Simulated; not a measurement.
Reactions of C$_{2}$H$_{2}$BrClO (`ClC1(Br)CO1`).

Gas-phase electronic energies from the program, PBE0-D4/def2-TZVP geometries. CCSD(T)/CBS adds triple-zeta CCSD(T) − MP2 to the extrapolated MP2 energy (def2 sets, frozen cores). This one scheme is used for every species, atoms too. For atomizations the MP2-based limit and the directly extrapolated one differ by several kJ/mol either way, and by 10 to 25 for some Ge, Se and Sn compounds, so smaller differences from it don't rank the levels. DFT in def2-TZVPP. No spin–orbit coupling; open shells (•) take unrestricted orbitals. Spin–orbit coupling would lower the free atoms: a little for C, Cl, O; clearly for Br. def2 core potentials past Kr. Bonds to Br, I are less sure, by a few kJ/mol each and by 10 to 20 or more in all where they break to atoms, as the def2 sets lack core-valence functions. Scalar relativity is left out up to krypton.

```tsv
reaction	ωB97M-V (kJ/mol)	LDA (SPW92) (kJ/mol)	MP2/CBS(def2) (kJ/mol)
`ClC1(Br)CO1` + HI → `BrC1(I)CO1` + HCl	-6	-3	-22
`ClC1(Br)CO1` → Br• + 2 C• + Cl• + 2 H• + O•	2503	3031	2607
`ClC1(Br)CO1` + H–F → `FC1(Cl)CO1` + HBr	-12	-14	19
`ClC1(Br)CO1` + H₂ → `BrC1CO1` + HCl	-87	-78	-80
`ClC1(Br)CO1` + HI → `ClC1(I)CO1` + HBr	-3	-3	-14
```

(1) Give the CCSD(T)/CBS values in the same order. (Estimate.)

Largest T1 diagnostic: 0.012, for `FC1(Cl)CO1`.

## Answers

(1) The calculation gave: -16, 2494, 4, -89, -10 kJ/mol.

Wall times of runs on species here (2 to 7 atoms): PBE0-D4/def2-TZVPP single point (10 runs), 0.05 to 3.5 s each; wB97M-V/def2-TZVPP single point (10 runs), 0.15 to 13 s each; PBE0-D4/def2-TZVP relaxation (10 runs), 0.15 to 35 s each; PBE0-D4/def2-TZVP vibrational analysis (10 runs), 0.15 s to 2.3 min each. They ran on 2 to 4 threads of various AMD EPYC, Arm Neoverse and Intel Xeon processors (where recorded). Some hosts were shared, and the program was a development build.
